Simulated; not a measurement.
One step, two centres

1,2-elimination, with the central atom changed down its group and all else kept; in the first member these bonds form or tighten: H–N; these break or loosen: B–N, H–O.

Gas-phase electronic energies, without zero-point energy, by CCSD(T) at an estimated basis limit (MP2 extrapolated from triple and quadruple zeta, plus CCSD(T) − MP2 in triple zeta); the program, def2-TZVPP and QZVPP, frozen cores, on PBE0-D4/def2-TZVP structures. Extrapolation: Hartree–Fock as exp(−7.88 √X), correlation as X^−2.97. All energies, in kJ/mol, count from the reactant; the end structure is reached by relaxing down from the saddle. Brackets give SMILES, or, where every atom is bracketed, only which atoms are joined. Steps whose reference was doubtful or whose search ended elsewhere are left out.

| reactants | products | saddle | end structure | saddle by PBE-D4/TZ |
| --- | --- | --- | --- | --- |
| CH₆BNO ([CH3][NH][BH][OH]) | CH₅N ([CH3][NH2]) + BHO ([BH][O]), still joined by a dative B–N bond | 198.7 | 117.4 | 174.1 |
| CH₆GaNO ([CH3][NH][GaH][OH]) | CH₅N ([CH3][NH2]) + GaHO ([O][GaH]), still joined by a dative Ga–N bond | ? | 145.8 | 151.1 |

Question: What is the height of the saddle for CH₆GaNO ([CH3][NH][GaH][OH])? (Judge from chemistry; the value comes from the calculation.)

Answer: By the calculation: 188.6 kJ/mol relative to the reactant, the lower of the two.

Question: How do the PBE-D4 saddles lie against the coupled-cluster estimate?

Answer: Both lower, by 24.6 to 37.5 kJ/mol.

The T1 diagnostic stays at or below 0.021. The filled d shells of Ga are correlated in sets not built for that, so values that involve them are less sure.

For scale, one of the runs: CCSD(T)/def2-TZVPP, 225 basis functions, launched by `dft run in.yaml --threads 4 --pin off --events-out ev --progress --plain --max-ram 9574MiB`. Hardware: 4 CPU threads of an Intel Xeon, shared host. Wall time 3.9 min; peak host memory 3.8 GiB.
